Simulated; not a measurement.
The structure below was handed to an optimiser as a first guess. CH4Si3, drawn as [SiH2]=C1[SiH]=[SiH]1.

```xyz
8

Si     1.8168    -0.1254     0.2836
Si    -1.5368    -0.7712     0.1968
Si    -1.2866     0.9662    -0.6374
C      0.1726    -0.0119     0.0269
H      2.3759    -1.3144     0.9434
H      2.7039     0.9637    -0.1505
H     -2.4129    -1.8675     0.6357
H     -1.8329     2.1606    -1.2984
```
Charge 0, spin multiplicity 1.

Calculation: PBE-D3(BJ)/def2-TZVP, restricted.

After 9 energy evaluations the energy has fallen by 10.7 kcal/mol and the intended bonds are there. The end point (C2v): saddle of order 2, 381i, 222i cm⁻¹. The lowest imaginary mode moves mainly H8, H7. The symmetry of the start probably held the run here.
Displaced along the imaginary mode, the structure relaxes by a further 5.76 kcal/mol and now the bonds are those of the previous point (now against before: Si–Si 2.19 against 2.07 Å; sorted bond angles differing by up to 26°; C–Si–Si–H torsions 97° against 180°). The end point (C2): first-order saddle, 400i cm⁻¹. The lowest imaginary mode moves mainly H8, H7.
Pushed off the saddle, the structure relaxes by a further 6.78 kcal/mol and now the bonds are those of the previous point (now against before: Si–Si 2.28 against 2.19 Å; C–Si 1.72/1.80/1.94 against 1.72/1.87 Å; sorted bond angles differing by up to 43°; H–Si–C–Si torsions 4/19/26/86/94/155° against 16/49/131°). The end point (C1): minimum.

Final geometry:
Bond lengths (Å): Si1–C4 1.721, Si1–H5 1.493, Si1–H6 1.491, Si2–Si3 2.282, Si2–C4 1.941, Si2–H7 1.536, Si3–C4 1.796, Si3–H8 1.511; angles (°): C4–Si1–H5 125.0, C4–Si1–H6 121.4, H5–Si1–H6 113.3, Si3–Si2–C4 49.5, Si3–Si2–H7 96.0, C4–Si2–H7 104.2, Si2–Si3–C4 55.3, Si2–Si3–H8 170.7, C4–Si3–H8 115.9, Si1–C4–Si2 152.5, Si1–C4–Si3 132.3, Si2–C4–Si3 75.2.

Another start of this set ends 43.1 kcal/mol lower at this level ([Si]1[C@@H]2[SiH2][Si@H]12; C1). Bonds are judged by distance (1.2 times the sum of covalent radii, 1.32 for bridging hydrogen, 1.5 where pieces are held stiffly; atoms across a flat four-ring of two O, N, S or halogen bridges, and doubly bridged s-block atoms, are not joined).
